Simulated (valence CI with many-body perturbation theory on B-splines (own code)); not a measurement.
Hyperfine factors and g values of Pa LXXI

Method: valence CI with perturbative core correlation (CI+MBPT): three valence electrons over a frozen Dirac-Fock core [Ar], a basis of 7 s, 7 p, 8 d, 6 f, 4 g, 1 h functions for each j, with the one-electron correlation potential Σ1, the two-electron term Σ2, the three-electron term Σ3, Breit, model QED; selected CI, second order for the rest, scaled by the run's own slope (own B-spline code, finite nucleus).

No measured spectrum was set against this ion. As an estimate, large intervals hold to a few tenths of a per cent, small ones and those within an open d or f shell to about a per cent. Excitations out of the core, of the other parity, are not computed and may begin above about 307 eV (a cautious bound); beyond it only levels of the ground parity were kept, without lifetimes. Only levels of the ground parity were solved; by the run's estimate the other parity begins above the list, which can be wrong where configurations are misplaced.

A/g_I is the dipole constant over the nuclear g factor μ/I (μ in nuclear magnetons, uniformly magnetised nucleus), B/Q the quadrupole constant per barn. Both hold the static response of the core; the bare values leave it out. Large factors of s and p1/2 electrons are usually good to 5 to 10 %; those of open d and f shells near neutrality can be off by tens of per cent, and small factors of p3/2, d and f electrons come from cancelling terms and can be off by a factor of two or in sign, in half-filled shells by more. B is blank for J = 1/2, where it vanishes, and for nearly pure S terms. Energies count from the lowest level.

Levels are named by their leading jj configuration (3d3/2^4 stands for four electrons in 3d with j = 3/2), which in mixed levels can hold well under half, so a name can repeat and another be missing. Letters in brackets count levels of one name in rising energy.

```
                    Level  E (eV)      g  A/g_I (MHz)  A/g_I bare  B/Q (MHz/b)  B/Q bare
          (3d3/2^3) J=3/2    0.00  0.748       229000      228000      -157000   -158000
(3d3/2^2 3d5/2) J=5/2 [a]  184.53  1.051       128000      129000       -84600    -85300
    (3d3/2^2 3d5/2) J=3/2  192.30  1.140       103000      104000       -20200    -20200
    (3d3/2^2 3d5/2) J=9/2  195.89  1.012       147000      148000       172000    172000
    (3d3/2^2 3d5/2) J=7/2  197.46  1.018       143000      143000        72600     72700
    (3d3/2^2 3d5/2) J=1/2  199.34  1.757      -109000     -104000                       
(3d3/2^2 3d5/2) J=5/2 [b]  231.99  1.188        87900       89500       271000    272000
(3d3/2 3d5/2^2) J=7/2 [a]  379.60  1.127       100000      101000       -31500    -31800
    (3d3/2 3d5/2^2) J=9/2  385.62  1.117       109000      110000        40100     39900
(3d3/2 3d5/2^2) J=3/2 [a]  393.36  1.079       126000      127000      -145000   -145000
   (3d3/2 3d5/2^2) J=11/2  396.96  1.072       123000      124000       307000    308000
    (3d3/2 3d5/2^2) J=1/2  397.16  1.544       -55600      -52100                       
(3d3/2 3d5/2^2) J=5/2 [a]  397.88  1.319        29500       31700       149000    150000
(3d3/2 3d5/2^2) J=7/2 [b]  409.83  1.066       128000      129000        60000     60500
(3d3/2 3d5/2^2) J=5/2 [b]  411.39  1.066       132000      132000       -46800    -47000
(3d3/2 3d5/2^2) J=3/2 [b]  438.94  0.840       211000      211000       207000    208000
          (3d5/2^3) J=9/2  581.57  1.167        85700       87100        10400     10400
          (3d5/2^3) J=3/2  600.12  1.162        86500       87900         3770      3760
          (3d5/2^3) J=5/2  612.98  1.167        85900       87200         9900      9950
```

Problem. Take the isotope of mass number 231, with I = 3/2, μ = 1.99 μN and Q = -1.72 b. What is the hyperfine structure of (3d3/2^2 3d5/2) J=5/2 [a]?

Solution. From the table A = 170000 MHz, B = 146000 MHz. Shifts from the centre of gravity in MHz: F = 1: -790000, F = 2: -567000, F = 3: -123000, F = 4: 674000.

Timing: the run behind this took 12 s of wall time on one thread of Intel Xeon at 2.3 GHz. The host was shared with other jobs.
